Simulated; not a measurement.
Series GeMeX3: PBE0-D4/def2-TZVP single points on relaxed structures, gas phase. Core potentials for I, no spin–orbit coupling. Binding counts from free atoms in the multiplicity of their measured ground term, without zero-point energy. The structures are stationary points that may keep the symmetry of their start. Remarks come from the PBE and PBE0 runs and from stability tests at other levels; not every state was tested. HOMO above LUMO (over both spins in singlets and doublets, within one spin in higher multiplets; at PBE or PBE0), or a gap under 0.15 eV within one spin, warns that the state may not be the lowest or that an electron is smeared out.

```tsv
species	atoms	state	geometry	HOMO (eV)	LUMO (eV)	gap (eV)	vertical IE (eV)	binding per atom (eV)	point group (within 0.1 Å)	remarks
GeMeI3 (CH3GeI3)	8	singlet	PBE-D4/def2-SVP	-7.56	-2.69	4.87	9.20	3.06	C3v	–
GeMeF3 (CH3F3Ge)	8	singlet	PBE0-D4/def2-SVP	-10.54	-0.21	10.33	12.85	3.91	–	–
GeMe(OMe)3 (C4H12GeO3)	20	singlet	PBE-D4/def2-SVP	-7.72	0.50	8.22	9.53	3.94	–	gap within one spin near zero at PBE or PBE0 (+1 doublet), HOMO above LUMO (+1 doublet)
GeMe(NHMe)3 (C4H15GeN3)	23	singlet	PBE-D4/def2-SVP	-6.09	0.67	6.76	7.80	3.79	–	gap within one spin near zero at PBE or PBE0 (+1 doublet), HOMO above LUMO (+1 doublet)
```

Task: Estimate the rows for GeMe(OiPr)3 (C10H24GeO3) (singlet, r2SCAN-D4/def2-SVP geometry).

Result: 
| species | atoms | state | geometry | HOMO (eV) | LUMO (eV) | gap (eV) | vertical IE (eV) | binding per atom (eV) | point group (within 0.1 Å) | remarks |
| --- | --- | --- | --- | --- | --- | --- | --- | --- | --- | --- |
| GeMe(OiPr)3 (C10H24GeO3) | 38 | singlet | r2SCAN-D4/def2-SVP | -7.60 | 0.57 | 8.17 | 9.10 | 4.13 | – | gap within one spin near zero at PBE or PBE0 (+1 doublet) |

The gap (eV) runs from 4.87 (GeMeI3) to 10.33 (GeMeF3). The vertical IE (eV) runs from 7.80 (GeMe(NHMe)3) to 12.85 (GeMeF3).

Run times: 20 of the runs behind this (inputs of 8 to 38 atoms) took 4.3 s to 4.5 min of wall time each (median 28 s), on 2 to 4 threads of various AMD EPYC, Arm Neoverse and Intel Xeon processors, plus one NVIDIA H100 GPU for 8 of the runs. For example: PBE0-D4/def2-SVP relaxation (8 atoms), 11 s on 4 threads; PBE-D4/def2-SVP relaxation (3 runs, 8 to 23 atoms), 36 to 89 s each on 2 to 4 threads, plus one NVIDIA H100 GPU for one of the runs. The times give a sense of scale, and aren't a controlled comparison. The hosts and some GPUs were shared, and the program was a development build.
